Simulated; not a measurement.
A set of 12 reactions (group exchange), with CCSD(T)/CBS values in kJ/mol:

| reaction | ΔE |
| --- | --- |
| `O[Si](F)([SiH3])Cl` + BH₃ → `B[Si](O)([SiH3])Cl` + H–F | 179.4 |
| `[OH][Al]([OH])[OH]` + `CC` → `C[CH2][Al]([OH])[OH]` + H₂O | 144.5 |
| `C#C[SiH](C)OC` + CH₄ → `CO[SiH](C)C` + `C#C` | 49.6 |
| `FCO[SiH2]F` + `C#CCOC` → `FCO[SiH3]` + `C#CCOCF` | 195.9 |
| `[SiH3][GeH2][SH]` + `OO` → `[OH][GeH]([SiH3])[SH]` + H₂O | -382.0 |
| `OCC[SiH2]Cl` + BH₃ → `BCC[SiH2]Cl` + H₂O | -92.1 |
| `[CH3][SnH]([F])[SiH2]F` + `CCOC=O` → `CC[O][SnH]([CH3])[F]` + `O=C[SiH2]F` | 46.8 |
| `[SeH]C1CC=N1` + `[CH3][Al]([OH])[F]` → `[OH][Al]([F])[CH2][SeH]` + `C1=NCC1` | 7.0 |
| `[GeH3][SeH]` + `O=CCBr` → `O=[CH][GeH2][SeH]` + `CBr` | 5.7 |
| `C[Si](N)(O)Cl` + `CC` → `CC[Si](N)(O)Cl` + CH₄ | 1.3 |
| `C#[C][SnH2][CH3]` + `C=C(O)C(=C)F` → `C=[C](F)[SnH2][CH3]` + `C#CC(=C)O` | 48.8 |
| `[AlH2][O]CS` + `CNC(C)C` → `CC(C)[NH][AlH2]` + `COCS` | 62.3 |

Computed with an electronic-structure code on PBE0-D4/def2-TZVP structures; ΔE is electronic, products minus reactants. CCSD(T)/CBS is the MP2 limit (def2-TZVPP, def2-QZVPP) plus CCSD(T) − MP2 in def2-TZVPP, frozen cores. This one scheme is used for every species. Functionals use def2-TZVPP. B3LYP here is the variant with VWN-RPA as its local correlation; programs differ in this. def2 core potentials past Kr. For Br, Ge, Se, Sn outer-core shells are correlated without core-valence functions, which leaves a few kJ/mol of doubt a bond. Scalar relativity is left out up to krypton. Each species was taken in one conformer, which may not be the lowest. Close contacts that the SMILES don't draw, and that count in the energies: Cl···B 2.33 Å in `B[Si](O)([SiH3])Cl`; Se···Al 2.74 Å in `[OH][Al]([F])[CH2][SeH]`; S···Al 2.54 Å in `[AlH2][O]CS`.

Question: Give the mean, mean absolute and largest difference (level minus CCSD(T)/CBS, kJ/mol) for: PBE-D4, PBE0-D4, B3LYP-D4, ωB97X-V, B2PLYP, r2SCAN, PBE0, SCS-MP2/def2-TZVPP, CCSD/def2-TZVPP, CCSD(T)/def2-TZVPP, HF/def2-QZVPP, SCS-MP2/def2-QZVPP, HF/CBS(def2), CCSD/CBS(def2). (Estimate.)

Answer: The calculation gave: 
```json
{"level": "PBE-D4", "mean": "-2.2", "mean absolute": "12.2", "largest": "-37.3"}
{"level": "PBE0-D4", "mean": "0.2", "mean absolute": "8.2", "largest": "26.9"}
{"level": "B3LYP-D4", "mean": "1.9", "mean absolute": "6.3", "largest": "18.2"}
{"level": "ωB97X-V", "mean": "3.2", "mean absolute": "5.7", "largest": "19.5"}
{"level": "B2PLYP", "mean": "3.5", "mean absolute": "5.4", "largest": "9.8"}
{"level": "r2SCAN", "mean": "2.7", "mean absolute": "6.6", "largest": "21.9"}
{"level": "PBE0", "mean": "1.5", "mean absolute": "8.3", "largest": "28.0"}
{"level": "SCS-MP2/def2-TZVPP", "mean": "3.1", "mean absolute": "4.4", "largest": "14.1"}
{"level": "CCSD/def2-TZVPP", "mean": "2.9", "mean absolute": "4.1", "largest": "10.4"}
{"level": "CCSD(T)/def2-TZVPP", "mean": "1.6", "mean absolute": "3.0", "largest": "7.9"}
{"level": "HF/def2-QZVPP", "mean": "11.3", "mean absolute": "14.5", "largest": "65.2"}
{"level": "SCS-MP2/def2-QZVPP", "mean": "2.2", "mean absolute": "4.8", "largest": "14.9"}
{"level": "HF/CBS(def2)", "mean": "11.3", "mean absolute": "14.5", "largest": "65.6"}
{"level": "CCSD/CBS(def2)", "mean": "1.3", "mean absolute": "2.3", "largest": "9.9"}
```

The largest T1 diagnostic in the set is 0.014, for `CCOC=O` (customary mark 0.02).

CCSD(T)/CBS is a level of theory with its own doubt, and the functionals carry their triple-zeta basis error, so these figures describe this set and don't rank the functionals.

Wall-clock times of runs on species here (2 to 16 atoms): PBE-D4/def2-TZVPP single point (43 runs), 0.2 to 7.5 s each on 2 to 4 threads, plus one NVIDIA H100 GPU for 2 of the runs; B3LYP-D4/def2-TZVPP single point (43 runs), 0.25 to 19 s each on 2 to 4 threads, plus one NVIDIA H100 GPU for 2 of the runs; wB97X-V/def2-TZVPP single point (43 runs), 0.4 to 22 s each on 2 to 4 threads, plus one NVIDIA H100 GPU for 2 of the runs; MP2/def2-QZVPP single point (34 runs), 3.1 to 55 s each on 2 to 4 threads, plus one NVIDIA H100 GPU for 3 of the runs; PBE0-D4/def2-TZVP relaxation (43 runs), 0.76 s to 3.4 min each on 2 to 4 threads, plus one NVIDIA H100 GPU for 4 of the runs; PBE0-D4/def2-TZVP vibrational analysis (33 runs), 0.8 s to 8.7 min each on 2 to 4 threads, plus one NVIDIA H100 GPU for 2 of the runs. They ran on various AMD EPYC, Arm Neoverse and Intel Xeon processors (where recorded). Some hosts and some GPUs were shared with other jobs. The program was a development build.
